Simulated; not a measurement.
`Fc1cccnc1` + `C#N` → `N#Cc1cccnc1` + H–F  (formal exchange of groups at a C–F bond)

Calculated with an electronic-structure code (gas phase, PBE0-D4/def2-TZVP geometries, no zero-point term in ΔE). CCSD(T)/CBS is the MP2 limit (def2-TZVPP, def2-QZVPP) plus CCSD(T) − MP2 in def2-TZVPP, frozen cores. This one scheme is used for every species. Functionals use def2-TZVPP. B3LYP here is the variant with VWN-RPA as its local correlation; programs differ in this.

| level | ΔE (kJ/mol) | difference from CCSD(T)/CBS |
| --- | --- | --- |
| BLYP-D4 | -65.9 | 10.3 |
| PBE0-D4 | -73.3 | 2.9 |
| B3LYP-D4 | -68.3 | 7.9 |
| r2SCAN0-D4 | -70.7 | 5.5 |
| BHLYP-D4 | -69.4 | 6.8 |
| CAM-B3LYP-D4 | -62.4 | 13.8 |
| ωB97X-V | -61.3 | 14.9 |
| B2PLYP | -68.9 | 7.3 |
| PBE0 | -69.5 | 6.7 |
| B3LYP | -61.7 | 14.5 |
| r2SCANh | -66.7 | 9.5 |
| CAM-B3LYP | -58.4 | 17.8 |
| MP2/def2-SVP | -72.8 | 3.4 |
| MP2/def2-TZVPP | -85.2 | -9.0 |
| MP2/def2-QZVPP | -87.2 | -11.0 |
| SCS-MP2/def2-QZVPP | -78.8 | -2.6 |
| CCSD(T)/CBS | -76.2 | 0 |

Largest T1 diagnostic among the species: 0.014.

From PBE to PBE0 (25 % exact exchange), in def2-TZVPP and without D4, ΔE moves by −4.2 kJ/mol. Leaving LDA and LC-ωPBE aside and taking each functional with its dispersion term where it has one, the values, not all of them listed here, spread over 16.1 kJ/mol, from PBE-QIDH to ωB97X-V.

CCSD(T)/CBS has its own doubt, a few kJ/mol and more with outer-core shells, so smaller differences from it don't rank the levels.

Wall-clock times of runs on species here (2 to 12 atoms): CCSD(T)/def2-SVP single point (4 runs), 0.15 to 9 s each on 2 to 4 threads, plus one NVIDIA H100 GPU for one of the runs; PBE0-D4/def2-TZVP vibrational analysis (4 runs), 1.2 s to 2.9 min each on 2 to 4 threads, plus one NVIDIA H100 GPU for one of the runs. They ran on AMD EPYC 7B13 or AMD EPYC 7R13 (where recorded). Some hosts and some GPUs were shared, so the times are rough. The program was a development build.
